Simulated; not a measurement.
Reactions of CH4ClFSn (`[F][SnH2][CH2]Cl`).

Program: an electronic-structure code. Geometries: PBE0-D4/def2-TZVP. ΔE: electronic, gas phase. CBS: MP2 limit from def2 TZ/QZ plus the TZ coupled-cluster correction, frozen cores. This one scheme is used for every species, atoms too. DFT in def2-TZVPP. Open shells (•) are unrestricted, without spin–orbit coupling. Spin–orbit coupling would lower the free atoms: a little for C, Cl, F; strongly for Sn. Elements past krypton have def2 core potentials. For As, Br, I, Sn outer-core shells are correlated without core-valence functions, so the limit isn't a true one: a few kJ/mol of doubt a bond, and 10 to 20 or more in all where bonds break to atoms. Scalar relativity is left out up to krypton. One conformer a species, not always the lowest. Close contacts that the SMILES don't draw, and that count in the energies: Cl···B 2.10 Å in `[BH2][SnH2][CH2]Cl`.

```
                                                                   reaction  PBE0-D4 (eV)  CCSD/CBS(def2) (eV)  ωB97X-V (eV)  B2PLYP (eV)  CCSD(T)/CBS(def2) (eV)
`[F][SnH2][CH2]Cl` + `CC(Br)(Br)Br` → `[CH3][SnH2][CH2]Cl` + `FC(Br)(Br)Br`          1.33                 1.51          1.40         1.43                    1.50
                      `[F][SnH2][CH2]Cl` + BH₃ → `[BH2][SnH2][CH2]Cl` + H–F          0.38                 0.63          0.70         0.71                    0.52
           `[F][SnH2][CH2]Cl` + `CC(F)CCl` → `C[CH](F)[SnH2][F]` + `ClCCCl`          0.20                 0.24          0.23         0.21                    0.24
                            `[F][SnH2][CH2]Cl` + H₂ → `Cl[CH2][SnH3]` + H–F          0.36                 0.40          0.47         0.46                    0.43
                            `[F][SnH2][CH2]Cl` → C• + Cl• + F• + 4 H• + Sn•         24.85                24.81         25.20        24.57                   25.24
                           `[F][SnH2][CH2]Cl` + HI → `[F][SnH2][I]` + `CCl`         -1.41                -1.42         -1.37        -1.40                   -1.40
                         `[F][SnH2][CH2]Cl` + HBr → `[F][SnH2][Br]` + `CCl`         -1.34                -1.34         -1.33        -1.34                   -1.31
                    `[F][SnH2][CH2]Cl` + arsine → `[F][SnH2][AsH2]` + `CCl`         -0.88                -0.84         -0.80        -0.85                   -0.82
                  `[F][SnH2][CH2]Cl` + `C#CCC` → `C#[C][SnH2][F]` + `CCCCl`         -0.19                -0.27         -0.25        -0.25                   -0.27
         `[F][SnH2][CH2]Cl` + `COB(C)S` → `[CH3][SnH]([F])[CH2]Cl` + `COBS`          0.17                 0.09          0.15         0.10                    0.08
```

Largest T1 diagnostic: 0.014, for `C#[C][SnH2][F]`.

Wall-clock times of runs on species here (2 to 12 atoms): PBE0-D4/def2-TZVPP single point (25 runs), 0.05 to 13 s each on 2 to 4 threads; wB97X-V/def2-TZVPP single point (25 runs), 0.15 to 26 s each on 2 to 4 threads; PBE0-D4/def2-TZVP relaxation (25 runs), 0.15 s to 1.7 min each on 2 to 4 threads, plus one NVIDIA H100 GPU for 2 of the runs; CCSD(T)/def2-TZVPP single point (25 runs), 0.1 s to 7.6 min each on 2 to 4 threads, plus one NVIDIA H100 GPU for 4 of the runs; PBE0-D4/def2-TZVP vibrational analysis (20 runs), 0.15 s to 3.3 min each on 2 to 4 threads, plus one NVIDIA H100 GPU for one of the runs. They ran on various AMD EPYC, Arm Neoverse and Intel Xeon processors (where recorded). Some hosts and some GPUs were shared with other jobs. The program was a development build.
